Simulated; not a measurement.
`C[SiH](O)[SbH2]` and `C[SiH](O)BO` differ in one atom or group.

PBE0-D4/def2-TZVP geometries, multiplicity 1. Each molecule was computed in one conformer, which needn't be the lowest.

Elements past krypton have def2 core potentials.

| property | `C[SiH](O)[SbH2]` |
| --- | --- |
| LUMO energy (PBE/def2-TZVPP) / eV | -1.03 |
| size of the dipole moment (ωB97M-V/def2-TZVPP) / D | 1.97 |
| LUMO energy (PBE0/def2-TZVPP) / eV | -0.25 |
| HOMO–LUMO gap (PBE0/def2-TZVPP) / eV | 6.66 |
| LUMO energy (B3LYP/def2-TZVPP) / eV | -0.47 |
| HOMO energy (PBE0/def2-TZVPP) / eV | -6.91 |

**Question.** What does the change do to each property? (Estimate.)

**Answer.** The calculation gave: 
| property | `C[SiH](O)BO` | shift |
| --- | --- | --- |
| LUMO energy (PBE/def2-TZVPP) / eV | -1.94 | -0.91 |
| size of the dipole moment (ωB97M-V/def2-TZVPP) / D | 2.44 | 0.47 |
| LUMO energy (PBE0/def2-TZVPP) / eV | -0.99 | -0.74 |
| HOMO–LUMO gap (PBE0/def2-TZVPP) / eV | 6.25 | -0.41 |
| LUMO energy (B3LYP/def2-TZVPP) / eV | -1.20 | -0.73 |
| HOMO energy (PBE0/def2-TZVPP) / eV | -7.24 | -0.33 |

With PBE0 the HOMO falls by 0.33 eV and the LUMO falls by 0.74 eV, so the gap narrows by about 0.41 eV. PBE moves the HOMO by 0.01 eV and ωB97M-V by -0.53 eV. Dipoles are sizes alone; their direction can turn.

B3LYP here is the variant with VWN-RPA as its local correlation; programs differ in this.

Spin–orbit coupling is left out; it splits and shifts lone-pair levels of the heavy atoms by tenths of an eV.

Positive LUMOs are unbound, so they and the gaps depend on the basis.

Wall times of runs on species here (11 to 12 atoms): PBE0-D4/def2-TZVPP single point (2 runs), 3 to 3.5 s each; B97M-V/def2-TZVPP single point, 9.5 s; wB97M-V/def2-TZVPP single point (2 runs), 11 to 14 s each; PBE0-D4/def2-TZVP relaxation (2 runs), 48 to 49 s each; PBE0-D4/def2-TZVP vibrational analysis, 2.6 min. They ran on 4 threads of Arm Neoverse V1 or Arm Neoverse V2. The hosts were shared, so the times are rough. The program was a development build.
